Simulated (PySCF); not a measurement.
States of one metal complex from SC-NEVPT2 in the d shell, PySCF, above the ground state:

| 2S+1 | degeneracy | energy / cm⁻¹ | f (electric dipole) |
| --- | --- | --- | --- |
| 4 | 1 | 0 | – |
| 4 | 2 | 3503 | 1.2e-04 |
| 4 | 1 | 8046 | 0 |
| 4 | 1 | 9220 | 0 |
| 4 | 2 | 11177 | 3.0e-05 |
| 2 | 1 | 13448 | – |
| 2 | 1 | 13785 | – |
| 2 | 2 | 14248 | – |
| 2 | 1 | 14572 | – |
| 2 | 2 | 16103 | – |
| 2 | 1 | 16136 | – |
| 4 | 1 | 16761 | 0 |

Which of these complexes, all computed at model or optimised geometries, gave the data?
A. [Cr(H2O)6]3+ (d3, octahedral)
B. [Co(NCH)6]2+ (d7, octahedral)
C. [Co(SH)4]2- (d7, tetrahedral)
D. [VBr5]3- (d3, square pyramidal)

D. [VBr5]3- (d3, square pyramidal) has 4B1, then 4E at 3503, 4A2 at 8046 cm⁻¹ (NEVPT2). The others: [Co(NCH)6]2+ (d7, octahedral) has 4T1g, then 4T2g at 8120, 2Eg at 11109 cm⁻¹ (NEVPT2); [Cr(H2O)6]3+ (d3, octahedral) has 4A2g-like, then 2Eg-like at 17435, 2Eg-like at 17435 cm⁻¹ (NEVPT2); [Co(SH)4]2- (d7, tetrahedral) has 4B (from 4A2), then 4E (from 4T2) at 2798, 4B (from 4T2) at 6126 cm⁻¹ (NEVPT2).

On [VBr5]3-: The geometry is a model, and the complex may not exist in this form.

Time and hardware: 4 timed runs behind this (inputs of 6 to 19 atoms) needed 7.8 s to 2 min of wall time each, on one thread of various AMD EPYC and Arm Neoverse processors. The hosts were shared with other jobs, which can slow a run.
